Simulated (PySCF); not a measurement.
# Successive ionisation energies of darmstadtium

Calculated with PySCF 2.14, two-component X2C-1e (Gaussian nucleus, no Breit or QED terms), each ion in its own even-tempered basis; GMP2 freezes the deep shells of the larger ions and drops the highest virtual spinors; eV.

| ion | configuration | GHF (screened spin-orbit) | GMP2 (screened spin-orbit) | NIST | kind |
| --- | --- | --- | --- | --- | --- |
| Ds⁶⁴⁺ | [Kr] 4d10 | 4589.2 | 4589.6 | 4590 ± 24 | theoretical |
| Ds⁶⁵⁺ | [Kr] 4d9 | 4676.3 | 4676.8 | 4680 ± 30 | theoretical |
| Ds⁶⁶⁺ | [Kr] 4d8 | 4770.1 | 4770.5 | 4770 ± 40 | theoretical |
| Ds⁶⁷⁺ | [Kr] 4d7 | 4867.2 | 4867.0 | 4870 ± 40 | theoretical |
| Ds⁶⁸⁺ | [Kr] 4d6 | 4961.8 | 4961.4 | 4960 ± 50 | theoretical |
| Ds⁶⁹⁺ | [Kr] 4d5 | 5051.6 | 5051.3 | 5060 ± 50 | theoretical |
| Ds⁷⁰⁺ | [Kr] 4d4 | 5299.7 | 5300.2 | 5300 ± 60 | theoretical |
| Ds⁷¹⁺ | [Kr] 4d3 | 5394.8 | 5395.3 | 5400 ± 60 | theoretical |
| Ds⁷²⁺ | [Kr] 4d2 | 5497.2 | 5497.2 | 5500 ± 70 | theoretical |
| Ds⁷³⁺ | [Kr] 4d1 | 5593.2 | 5593.2 | 5600 ± 90 | theoretical |
| Ds⁷⁴⁺ | [Kr] | 5980.9 | 5982.3 | 5990 ± 90 | theoretical |
| Ds⁷⁵⁺ | [Ar] 3d10 4s2 4p5 | 6071.4 | 6072.8 | 6080 ± 100 | theoretical |
